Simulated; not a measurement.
Start from `C[CH]([AlH2])BF` and change one atom or group to get `CC[CH](C)[AlH2]`.

PBE0-D4/def2-TZVP geometries, multiplicity 1. Each molecule was computed in one conformer, which needn't be the lowest.

```tsv
property	`C[CH]([AlH2])BF`
HOMO energy (PBE/def2-TZVPP) / eV	-6.55
size of the dipole moment (B3LYP/def2-TZVPP) / D	1.64
size of the dipole moment (PBE/def2-TZVPP) / D	1.61
HOMO–LUMO gap (PBE0/def2-TZVPP) / eV	6.02
size of the dipole moment (ωB97M-V/def2-TZVPP) / D	1.60
LUMO energy (B3LYP/def2-TZVPP) / eV	-1.96
```

Question: Give the same properties after the change, and the shifts. (Estimate.)

Answer: the program gave:
```json
{"property": "HOMO energy (PBE/def2-TZVPP) / eV", "`CC[CH](C)[AlH2]`": "-5.91", "shift": "0.64"}
{"property": "size of the dipole moment (B3LYP/def2-TZVPP) / D", "`CC[CH](C)[AlH2]`": "1.09", "shift": "-0.55"}
{"property": "size of the dipole moment (PBE/def2-TZVPP) / D", "`CC[CH](C)[AlH2]`": "1.15", "shift": "-0.46"}
{"property": "HOMO–LUMO gap (PBE0/def2-TZVPP) / eV", "`CC[CH](C)[AlH2]`": "5.88", "shift": "-0.14"}
{"property": "size of the dipole moment (ωB97M-V/def2-TZVPP) / D", "`CC[CH](C)[AlH2]`": "1.10", "shift": "-0.50"}
{"property": "LUMO energy (B3LYP/def2-TZVPP) / eV", "`CC[CH](C)[AlH2]`": "-1.42", "shift": "0.54"}
```

With PBE0 the HOMO rises by 0.67 eV and the LUMO rises by 0.53 eV, so the gap narrows by about 0.14 eV. PBE moves the HOMO by 0.64 eV and ωB97M-V by 0.64 eV. Dipoles are sizes alone; their direction can turn.

B3LYP here is the variant with VWN-RPA as its local correlation; programs differ in this.

Positive LUMOs are unbound, so they and the gaps depend on the basis.

Wall times of runs on species here (12 to 16 atoms): PBE0-D4/def2-TZVPP single point (2 runs), 2.3 to 7 s each; wB97M-V/def2-TZVPP single point (2 runs), 7.5 to 16 s each; PBE0-D4/def2-TZVP relaxation (2 runs), 33 to 55 s each. They ran on 4 threads of AMD EPYC 7R13 or Intel Xeon Platinum 8488C. The hosts were shared, and the program was a development build.
